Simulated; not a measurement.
Values are calculated unless marked as measured or tabulated.
The americium ion Am2+, 93 electrons, occupied as [Rn] 5f7 (the NIST ground configuration). Code: a radial shooting solver on a logarithmic mesh with Libxc functionals. Model: Dirac Kohn-Sham, PBE, spin-unpolarised, spherical densities, finite nucleus; open shells fill j = l - 1/2 first; Fermi nuclear charge, rms radius 5.9048 fm.

Normalised radial functions P(r) = r R(r) (large component), r in bohr:

```
   r/bohr * 6s1/2, o 5f5/2 (the largest magnitude, 1.02, reaches the edge; | marks zero, & curves that meet)
 0.001482                             o *
 0.001726                             o  *
 0.001993                             o  *
  0.00232                             o  *
  0.00268                             o  *
 0.003119                             o  *
 0.003603                             o  *
 0.004161                             o   *
 0.004844                             o   *
 0.005594                             o   *
 0.006512                             o  *
 0.007521                             o  *
 0.008755                             o  *
  0.01011                             o *
  0.01177                             o*
  0.01359                             &
  0.01583                            *o
  0.01828                           * o
  0.02128                          *  o
  0.02457                         *   o
  0.02838                        *    o
  0.03304                        *    o
  0.03816                        *    o
  0.04442                         *   |o
   0.0513                          *  |o
  0.05972                             *o
  0.06897                             | o*
  0.08029                             |  o *
  0.09273                             |   o  *
    0.108                             |     o*
   0.1247                             |     *o
    0.144                             | *      o
   0.1676                          *  |          o
   0.1936                      *      |           o
   0.2254                   *         |           o
   0.2603                   *         |           o
    0.303                        *    |        o
   0.3499                             |*   o
   0.4073                             o        *
   0.4704                       o     |             *
   0.5477                 o           |              *
   0.6325           o                 |        *
   0.7363       o                     *
   0.8504     o            *          |
   0.9821    o    *                   |
    1.143   *  o                      |
     1.32  *     o                    |
    1.537     *     o                 |
    1.775          *   o              |
    2.067                *o           |
    2.387                    o*       |
    2.779                       o *   |
    3.209                         o * |
    3.736                          o *|
    4.314                           o *
    5.022                            o*
      5.8                             &
```

6s1/2: eigenvalue -63.764 eV, 5 radial nodes at r = 0.0145, 0.0602, 0.155, 0.340, 0.734 bohr, <r> = 1.39 bohr, 90 % of the charge inside 1.98 bohr. 5f5/2: eigenvalue -16.242 eV, 1 radial node at r = 0.407 bohr, <r> = 1.31 bohr, 90 % of the charge inside 2.15 bohr.

Timing: the run behind this took 0.2 s on one thread of Arm Neoverse V2. The host was shared, so the time is rough.
